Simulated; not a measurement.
Consider the isomerisation: `C[Si](C)(N)F` → `FCNC[SiH3]`.

Gas-phase electronic energies from the program, PBE0-D4/def2-TZVP geometries. CCSD(T)/CBS is the MP2 limit (def2-TZVPP, def2-QZVPP) plus CCSD(T) − MP2 in def2-TZVPP, frozen cores. DFT in def2-TZVPP. Each species was taken in one conformer, which may not be the lowest.

```json
{"species": "`C[Si](C)(N)F`", "r2SCAN0 energy (Eh)": "-525.18830"}
{"species": "`FCNC[SiH3]`", "r2SCAN0 energy (Eh)": "-525.02391"}
```

Work out ΔE.

ΔE = (-525.02391) − (-525.18830) = 0.16439 Eh = +431.6 kJ/mol. CCSD(T)/CBS gives +432.2 kJ/mol.

Largest T1 diagnostic among the species: 0.011.

Leaving LDA and LC-ωPBE aside and taking each functional with its dispersion term where it has one, the values, not all of them listed here, spread over 37.0 kJ/mol, from revPBE-D4 to B97M-V. From PBE to PBE0 (25 % exact exchange), in def2-TZVPP and without D4, ΔE moves by +12.5 kJ/mol.

Wall-clock times of runs on species here: PBE0-D4/def2-TZVP vibrational analysis (2 runs), 2.5 to 6.8 min each. They ran on 4 threads of Intel Xeon at 2.8 GHz (where recorded). Some shared hosts; development build.
